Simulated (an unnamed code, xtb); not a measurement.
System: sum formula MoOF$_{2}$, net charge 0, triplet state. The spin state was set by rule; other spins were not relaxed. SMILES: [O]=[Mo]([F])[F]

Atoms: Mo1, O2, F3, F4. Bonds: Mo1-O2, Mo1-F3, Mo1-F4.

Optimised bond lengths (Å) and angles (degrees) at several levels: GFN-FF with xtb; GFN1-xTB with xtb; GFN2-xTB with xtb; B3LYP-D3(BJ)/def2-TZVP with the unnamed code.

```csv
coordinate,GFN-FF,GFN1-xTB,GFN2-xTB,B3LYP-D3(BJ)/def2-TZVP
Mo1-O2,1.700,1.643,1.623,1.664
Mo1-F3,1.780,1.773,1.797,1.882
O2-Mo1-F3,121.3,127.9,127.3,121.9
F3-Mo1-F4,117.4,104.2,106.6,116.1
```
